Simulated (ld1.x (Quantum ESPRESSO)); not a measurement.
C (Z = 6): excitation energies, all-electron against RRKJ

```json
{
 "Element": "C",
 "Generator": "ld1.x (Quantum ESPRESSO) 7.5",
 "Type": "norm-conserving RRKJ (Kleinman–Bylander form)",
 "Functional": "Wu–Cohen",
 "Relativity": "scalar-relativistic",
 "Frozen core": "[He]",
 "Valence charge": "4",
 "Reference configuration": "2s2 2p2",
 "Partial waves": "2p (bound): rc 2.35 bohr; 2s (bound): rc 0.75 bohr",
 "Local potential": "the s channel",
 "Core correction": "a·sin(br)/r model core inside 0.40 bohr"
}
```

Energies are relative to the spin-unpolarised reference configuration 2s2 2p2; without spin polarisation the order of configurations can differ from experiment.

```csv
valence configuration,charge,ΔE all-electron (eV),error AE − PS (meV)
2s2 2p1,+1,10.816,+69
2s2 2p0,+2,34.888,+613
2s1 2p0,+3,82.933,+1211
2s1 2p2,+1,19.533,-75
2s1 2p3,0,8.434,-18
2s2 2p2.3,-0.3,-1.145,+1.0
2s2 2p1.5,+0.5,3.942,+9.9
```

Timing: the run behind this took 0.89 s of wall time on one thread (processor not recorded).
